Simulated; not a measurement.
Reactions of C2H6OS, SMILES `CSCO`.

Program: an electronic-structure code. Geometries: PBE0-D4/def2-TZVP. ΔE: electronic, gas phase. CCSD(T)/CBS is the MP2 limit (def2-TZVPP, def2-QZVPP) plus CCSD(T) − MP2 in def2-TZVPP, frozen cores. This one scheme is used for every species. Elements past krypton have def2 core potentials. For As, Cd, Mg, Se outer-core shells are correlated without core-valence functions, which leaves a few kJ/mol of doubt a bond. Scalar relativity is left out up to krypton. One conformer a species, not always the lowest.

| reaction | MP2/CBS(def2) (kcal/mol) |
| --- | --- |
| `CSCO` + H₂Se → `CSC[SeH]` + H₂O | -12.1 |
| `CSCO` + NH₃ → `CSCN` + H₂O | -3.7 |
| `CSCO` + `NCS` → `NCSCO` + CH₃SH | -1.5 |
| `CSCO` + `[MgH][SH]` → `C[S][MgH]` + `OCS` | 11.0 |
| `CSCO` + `N[AsH2]` → `OCN[AsH2]` + CH₃SH | 3.3 |
| `CSCO` + `[NH2][Cd][SH]` → `C[S][Cd][NH2]` + `OCS` | 9.4 |

Q: Give the CCSD(T)/CBS values in the same order. (Best estimate.)

A: The calculation gave: -9.4, -2.9, -1.5, 10.7, 2.5, 9.3 kcal/mol.

Largest T1 diagnostic: 0.014, for `[NH2][Cd][SH]`.

Wall times of runs on species here: PBE0-D4/def2-TZVP vibrational analysis (13 runs), 0.8 s to 3.2 min each. They ran on 2 to 4 threads of various AMD EPYC, Arm Neoverse and Intel Xeon processors (where recorded). Some shared hosts; development build.
